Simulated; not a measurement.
Consider the substitution at a C–Sn bond: `[CH3][SnH2][SiH2]S` + `[SH][In]([Cl])[Cl]` → `C[S][In]([Cl])[Cl]` + `S[SiH2][SnH3]`.

Calculated with an electronic-structure code (gas phase, PBE0-D4/def2-TZVP geometries, no zero-point term in ΔE). CCSD(T)/CBS is the MP2 limit (def2-TZVPP, def2-QZVPP) plus CCSD(T) − MP2 in def2-TZVPP, frozen cores. DFT in def2-TZVPP. B3LYP here is the variant with VWN-RPA as its local correlation; programs differ in this. Elements past krypton have def2 core potentials. For In, Sn outer-core shells are correlated without core-valence functions, which leaves a few kJ/mol of doubt a bond. Each species was taken in one conformer, which may not be the lowest.

| level | ΔE (kcal/mol) |
| --- | --- |
| PBE-D4 | 8.7 |
| r2SCAN-D4 | 9.3 |
| B2PLYP | 10.0 |
| PBE | 8.9 |
| r2SCAN | 9.3 |
| B3LYP | 9.3 |
| HF/def2-TZVPP | 9.4 |
| CCSD/def2-TZVPP | 10.8 |

Question: What does CCSD(T)/CBS give? (Estimate.)

Answer: The calculation gave: +10.9 kcal/mol. The listed levels differ from it by -2.2, -1.6, -0.9, -2.0, -1.6, -1.6, -1.5, -0.1 kcal/mol.

Largest T1 diagnostic among the species: 0.013.

In def2-TZVPP, CCSD(T) changes the Hartree–Fock value by +1.4 kcal/mol (the triples alone add −0.0 kcal/mol) and MP2 changes it by +2.1 kcal/mol.

CCSD(T)/CBS has its own doubt, a few kJ/mol and more with outer-core shells, so smaller differences from it don't rank the levels.

Wall-clock times of runs on species here (5 to 12 atoms): PBE-D4/def2-TZVPP single point (4 runs), 2.7 to 3.7 s each; r2SCAN-D4/def2-TZVPP single point (4 runs), 5.5 to 7.5 s each; PBE0-D4/def2-TZVP relaxation (4 runs), 34 to 99 s each; CCSD(T)/def2-TZVPP single point (4 runs), 90 s to 4 min each. They ran on 2 to 4 threads of Arm Neoverse V1 or Arm Neoverse V2 (where recorded). Some hosts were shared with other jobs. The program was a development build.
